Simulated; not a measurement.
A set of 12 reactions (group exchange), with CCSD(T)/CBS values in kJ/mol:

| reaction | ΔE |
| --- | --- |
| `[GaH2][SeH]` + `O[SiH2]F` → `O[SiH](F)[SeH]` + `[GaH3]` | 55.0 |
| `[GaH2][SeH]` + `[CH3][SbH][OH]` → `[CH3][Sb]([OH])[GaH2]` + H₂Se | 69.4 |
| `[GeH3][TeH]` + `CC[SeH]` → `CC([SeH])[TeH]` + GeH₄ | 95.4 |
| `C[BH][GeH2][CH3]` + `FCCF` → `CBCCF` + `[CH3][GeH2][F]` | -168.1 |
| `F[SiH]1C=CO1` + CH₄ → `C[SiH]1C=CO1` + H–F | 144.9 |
| `C=C(CC)C(=O)O` + `C[CH](C)[AlH][NH2]` → `C[CH2][Al]([NH2])[CH](C)C` + `C=CC(=O)O` | -9.0 |
| `C#C[NH][SnH3]` + `F[SiH](F)F` → `F[Si](F)(F)[SnH3]` + `C#CN` | -2.3 |
| `C[Te][SiH](O)F` + `C=N` → `C[Te]C=N` + `O[SiH2]F` | 73.6 |
| `F[SiH]([SiH3])OC=S` + `C[SiH3]` → `C[SiH2][SiH](F)[SiH3]` + `OC=S` | 98.3 |
| `[GaH2][NH][SiH2][SiH2][GeH3]` + CH₃OH → `O[SiH2][SiH2][GeH3]` + `C[NH][GaH2]` | -40.4 |
| `BC` + `C1N[SiH2]1` → `C[SiH]1CN1` + BH₃ | 5.7 |
| `OC(O)N[SiH3]` + `NC=O` → `NC(=O)C(O)O` + `N[SiH3]` | -29.8 |

Program: an electronic-structure code. Geometries: PBE0-D4/def2-TZVP. ΔE: electronic, gas phase. CCSD(T)/CBS is the MP2 limit (def2-TZVPP, def2-QZVPP) plus CCSD(T) − MP2 in def2-TZVPP, frozen cores. This one scheme is used for every species. DFT in def2-TZVPP. B3LYP here is the variant with VWN-RPA as its local correlation; programs differ in this. def2 core potentials past Kr. For Ga, Ge, Sb, Se, Sn, Te outer-core shells are correlated without core-valence functions, which leaves a few kJ/mol of doubt a bond. Scalar relativity is left out up to krypton. Each species was taken in one conformer, which may not be the lowest.

Give the mean, mean absolute and largest difference (level minus CCSD(T)/CBS, kJ/mol) for: PBE-D4, PBE0-D4, B3LYP-D4, ωB97M-V, PBE, r2SCAN, B3LYP, MP2/def2-TZVPP, SCS-MP2/def2-TZVPP, CCSD/def2-TZVPP, CCSD(T)/def2-TZVPP, SCS-MP2/def2-QZVPP, HF/CBS(def2), MP2/CBS(def2). (An estimate is asked.)

Computed: 
```json
{"level": "PBE-D4", "mean": "-3.8", "mean absolute": "8.4", "largest": "-26.1"}
{"level": "PBE0-D4", "mean": "-1.7", "mean absolute": "6.8", "largest": "-19.2"}
{"level": "B3LYP-D4", "mean": "-0.2", "mean absolute": "3.7", "largest": "7.3"}
{"level": "ωB97M-V", "mean": "-0.3", "mean absolute": "3.0", "largest": "-7.8"}
{"level": "PBE", "mean": "-3.5", "mean absolute": "9.1", "largest": "-26.2"}
{"level": "r2SCAN", "mean": "-0.1", "mean absolute": "4.9", "largest": "11.7"}
{"level": "B3LYP", "mean": "0.3", "mean absolute": "7.2", "largest": "-17.7"}
{"level": "MP2/def2-TZVPP", "mean": "0.6", "mean absolute": "3.9", "largest": "-10.0"}
{"level": "SCS-MP2/def2-TZVPP", "mean": "1.8", "mean absolute": "5.3", "largest": "11.7"}
{"level": "CCSD/def2-TZVPP", "mean": "1.8", "mean absolute": "2.5", "largest": "5.7"}
{"level": "CCSD(T)/def2-TZVPP", "mean": "1.0", "mean absolute": "1.6", "largest": "-3.5"}
{"level": "SCS-MP2/def2-QZVPP", "mean": "1.2", "mean absolute": "5.0", "largest": "10.9"}
{"level": "HF/CBS(def2)", "mean": "7.4", "mean absolute": "12.4", "largest": "29.6"}
{"level": "MP2/CBS(def2)", "mean": "-0.4", "mean absolute": "3.1", "largest": "-11.7"}
```

The largest T1 diagnostic in the set is 0.018, for `OC=S` (customary mark 0.02).

CCSD(T)/CBS is a level of theory with its own doubt, and the functionals carry their triple-zeta basis error, so these figures describe this set and don't rank the functionals.

Wall-clock times of runs on species here (2 to 21 atoms): PBE-D4/def2-TZVPP single point (46 runs), 0.2 to 11 s each on 2 to 4 threads, plus one NVIDIA H100 GPU for 5 of the runs; B3LYP-D4/def2-TZVPP single point (46 runs), 0.25 to 19 s each on 2 to 4 threads, plus one NVIDIA H100 GPU for 5 of the runs; wB97M-V/def2-TZVPP single point (46 runs), 0.55 to 35 s each on 2 to 4 threads, plus one NVIDIA H100 GPU for 5 of the runs; MP2/def2-QZVPP single point (31 runs), 3.6 to 40 s each on 2 to 4 threads, plus one NVIDIA H100 GPU for 5 of the runs; CCSD(T)/def2-QZVPP single point (12 runs), 0.75 s to 2.9 min each on 2 to 4 threads, plus one NVIDIA H100 GPU for one of the runs; PBE0-D4/def2-TZVP vibrational analysis (37 runs), 1.2 s to 4.3 min each on 2 to 4 threads, plus one NVIDIA H100 GPU for 3 of the runs. They ran on various AMD EPYC, Arm Neoverse and Intel Xeon processors (where recorded). Some hosts and some GPUs were shared with other jobs. The program was a development build.
